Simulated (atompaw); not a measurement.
Logarithmic derivatives: Ti, PAW (atompaw)

- Element: Ti (Z = 22)
- Generator: atompaw 4.2.0.5
- Type: PAW
- Functional: PBE
- Relativity: scalar-relativistic
- Frozen core: [Ne]
- Valence charge: 12
- Reference configuration: 3s2 3p6 3d2.5 4s1.5 4p0
- Partial waves: 3s (bound): rc 1.80 bohr; 4s (bound): rc 1.60 bohr; 3p (bound): rc 1.70 bohr; 4p (bound, empty): rc 2.05 bohr; 3d (bound): rc 2.05 bohr; 3d channel at 3.6 Ry: rc 2.05 bohr
- Local potential: troulliermartins scheme with l = 3 at -0.5 Ry, radius 1.95 bohr
- Core correction: smooth core density matched at 1.35 bohr
- Augmentation charge: sinc compensation charge, radius 1.90 bohr; PAW radius 2.05 bohr; waves and projectors: custom polynom vanderbiltortho

The phase is arctan(r·u′/u) with u = r·R(r), unwrapped; energies in Ry, scanned from -6 to 5 Ry. A pole is an energy at which the radial function vanishes at the test radius. The pseudo phase is shifted by a multiple of π to meet the all-electron one at the reference energy, and phase errors are pseudo minus all-electron; the curves can meet again beyond the range given. Levels narrower than the energy grid can be missing from the lists of poles.

```
channel  radius (bohr)  reference energy (Ry)  poles, all-electron  poles, pseudo  unbroken range about the reference energy with phases within 0.05 rad  phase error 1 Ry above the reference energy (rad)
      s           2.06                  -0.30                -4.26          -4.26                                                        the whole range                                             +0.008
      p           2.06                  -0.09                -2.39          -2.39                                                              below 3.4                                             -0.000
      d           2.06                  -0.21                 0.54           0.55                                                        the whole range                                             +0.003
```

Note: ghost state, extra bound levels that the all-electron valence spectrum of the same l lacks: s at -103.4 eV. A true bound ghost makes a file unfit for plane-wave use.

Phases in the p channel:

| E (Ry) | all-electron | pseudo |
| --- | --- | --- |
| -6.00 | 1.343 | 1.344 |
| -5.52 | 1.327 | 1.328 |
| -5.04 | 1.307 | 1.308 |
| -4.56 | 1.278 | 1.278 |
| -4.08 | 1.230 | 1.230 |
| -3.60 | 1.126 | 1.126 |
| -3.12 | 0.623 | 0.624 |
| -2.64 | -1.375 | -1.375 |
| -2.16 | -1.653 | -1.653 |
| -1.68 | -1.744 | -1.744 |
| -1.20 | -1.802 | -1.802 |
| -0.72 | -1.856 | -1.856 |
| -0.24 | -1.915 | -1.915 |
| 0.24 | -1.991 | -1.991 |
| 0.72 | -2.100 | -2.100 |
| 1.20 | -2.277 | -2.278 |
| 1.68 | -2.598 | -2.604 |
| 2.16 | -3.157 | -3.181 |
| 2.64 | -3.758 | -3.800 |
| 3.12 | -4.127 | -4.174 |
| 3.60 | -4.326 | -4.379 |
| 4.08 | -4.444 | -4.508 |
| 4.56 | -4.521 | -4.608 |

Timing: the atompaw run behind this needed 9.1 s (wall time) on one thread (processor not recorded).
